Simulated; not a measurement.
Values are calculated unless marked as measured or tabulated.
Ionisation ladder of boron, from B to B4+. Each ion is in the ground configuration listed by NIST, and IE = E(next ion) - E(this ion), with E = 0 for the bare nucleus. Level of theory: non-relativistic Kohn-Sham, BLYP, spin-unpolarised, spherical densities, point nucleus (a radial shooting solver on a logarithmic mesh with Libxc functionals).

species  configuration  E (hartree)  IE, Delta-SCF (eV)  -e(HOMO) (eV)  HOMO  <r> HOMO (bohr)  IE, NIST (eV)    kind  error (eV)
B         [He] 2s2 2p1    -24.63703               8.175          3.539    2p             2.31          8.298    exp.      -0.123
B+            [He] 2s2    -24.33661              25.343         19.398    2s             1.78         25.155    exp.      +0.188
B2+           [He] 2s1    -23.40529              37.696         31.450    2s             1.64         37.931    exp.      -0.234
B3+               [He]    -22.01997              266.00         231.84    1s            0.326         259.37  theory        +6.6
B4+                1s1    -12.24448              333.19         300.67    1s            0.305         340.23  theory        -7.0

Reference values: NIST Atomic Spectra Database (exp. = measured, semi-emp. = semi-empirical, theory = theoretical value adopted there). The ionisation energy per charge of the ion left behind rises most, in proportion, at B3+ ([He]), from 12.565 to 66.501 eV. Against the entries that are not theoretical the mean signed error is -0.5 % and the largest -1.5 %. Spin polarisation and multiplet splitting are left out, so open shells lie too high by an amount that depends on their filling.

Beside tabulated values, note that spin-unpolarised runs miss the spin-polarisation part of the exchange energy of open shells.

Time and hardware: 5 timed runs behind this took 0.02 to 2.7 s of wall time each (median 0.03 s), on one thread (processor not recorded).
